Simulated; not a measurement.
Reactions of CH4GeS2 (`C[S][Ge][SH]`).

Program: an electronic-structure code. Geometries: PBE0-D4/def2-TZVP. ΔE: electronic, gas phase. CBS: MP2 limit from def2 TZ/QZ plus the TZ coupled-cluster correction, frozen cores. This one scheme is used for every species, atoms too. Functionals use def2-TZVPP. Open shells (•) are unrestricted, without spin–orbit coupling. Spin–orbit coupling would lower the free atoms: a little for C, S; clearly for Ge. def2 core potentials past Kr. For As, Br, Ge, Sn outer-core shells are correlated without core-valence functions, so the limit isn't a true one: a few kJ/mol of doubt a bond, and 10 to 20 or more in all where bonds break to atoms. Scalar relativity is left out up to krypton. Each species was taken in one conformer, which may not be the lowest.

| reaction | ωB97X-V (kJ/mol) | MP2/CBS(def2) (kJ/mol) | B2PLYP (kJ/mol) | PBE0-D4 (kJ/mol) |
| --- | --- | --- | --- | --- |
| `C[S][Ge][SH]` + NH₃ → `C[S][Ge][NH2]` + H₂S | 31 | 39 | 36 | 43 |
| `C[S][Ge][SH]` + HBr → `[SH][Ge][Br]` + CH₃SH | -32 | -24 | -32 | -28 |
| `C[S][Ge][SH]` + `CB(C)O` → `C[S][Ge][OH]` + `CB(C)S` | 62 | 65 | 67 | 70 |
| `C[S][Ge][SH]` → C• + Ge• + 4 H• + 2 S• | 2634 | 2657 | 2579 | 2633 |
| `C[S][Ge][SH]` + `O[SiH2][GeH3]` → `C[S][GeH]` + `O[SiH2][GeH2][SH]` | 50 | 57 | 54 | 54 |
| `C[S][Ge][SH]` + `[Cl][SnH]([Cl])[Br]` → `[SH][Ge][Br]` + `C[S][SnH]([Cl])[Cl]` | 1 | 5 | 3 | 2 |
| `C[S][Ge][SH]` + `C[AsH][SiH3]` → `C[As](C)[SiH3]` + `[SH][Ge][SH]` | -25 | -27 | -24 | -23 |
| `C[S][Ge][SH]` + H₂ → `C[S][GeH]` + H₂S | 71 | 90 | 74 | 79 |
| `C[S][Ge][SH]` + CH₃OH → `C[O][Ge][SH]` + CH₃SH | 13 | 26 | 16 | 28 |
| `C[S][Ge][SH]` + NH₃ → `[NH2][Ge][SH]` + CH₃SH | 27 | 40 | 32 | 41 |

Give the CCSD(T)/CBS values in the same order. (Estimate.)

The program gave: 37, -26, 67, 2627, 53, 5, -25, 77, 22, 36 kJ/mol.

Largest T1 diagnostic: 0.015, for `C[O][Ge][SH]`.

Wall times of runs on species here (2 to 13 atoms): PBE0-D4/def2-TZVPP single point (22 runs), 0.05 to 7.5 s each on 2 to 4 threads; PBE0-D4/def2-TZVP vibrational analysis (16 runs), 0.15 s to 3.3 min each on 2 to 4 threads, plus one NVIDIA H100 GPU for one of the runs. They ran on various AMD EPYC, Arm Neoverse and Intel Xeon processors (where recorded). Some hosts and some GPUs were shared with other jobs. The program was a development build.
